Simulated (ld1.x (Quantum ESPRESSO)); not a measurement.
## chromium (Cr): excitation energies, all-electron against ultrasoft

Cr, ultrasoft, made with ld1.x (Quantum ESPRESSO) 7.5 (PBE, scalar-relativistic). Core [Ne], reference 3s2 3p6 3d5 4s0.75 4p0.25. Waves: 3s (bound): rcut 1.20, rcutus 1.60 bohr; 4s (bound): rcut 1.20, rcutus 1.60 bohr; 3p (bound): rcut 1.35, rcutus 1.80 bohr; 4p (bound): rcut 1.35, rcutus 1.80 bohr; 3d (bound): rcut 1.25, rcutus 1.75 bohr; 3d channel at 0.6 Ry: rcut 1.25, rcutus 1.75 bohr. Local part: all-electron potential smoothed inside 1.60 bohr (lloc = -1). Core correction: a·sin(br)/r model core inside 0.88 bohr. Augmentation charge: PSQ, inside the norm-conserving radii.

Energies are relative to the spin-unpolarised reference configuration 3s2 3p6 3d5 4s0.75 4p0.25; without spin polarisation the order of configurations can differ from experiment. Not all tests gave a result: test run stopped at test 4 of 7 (negative rho).

Its overlap operator is not positive definite in a basis up to 400 Ry (lowest eigenvalue s -0.11), so the file is unfit for use: the generalised eigenproblem breaks down once the basis is large enough, and its test numbers describe a broken file.

```
valence configuration  charge  ΔE all-electron (eV)  error AE − PS (meV)
  3s2 3p6 3d5 4s1 4p0       0                -0.760                 +0.9
  3s2 3p6 3d5 4s0 4p0      +1                 6.141                  -93
  3s2 3p6 3d4 4s0 4p0      +2                22.194                 -101
```

Levels in the configuration 3s2 3p6 3d4 4s0 4p0:

| level | all-electron (eV) | pseudo (eV) |
| --- | --- | --- |
| 3s | -95.147 | -95.091 |
| 3p | -66.460 | -66.391 |
| 3d | -22.856 | -22.829 |

The ghost test of this file was not conclusive.

Cost: the calculation behind this took 1.6 s of wall time on one thread (processor not recorded).
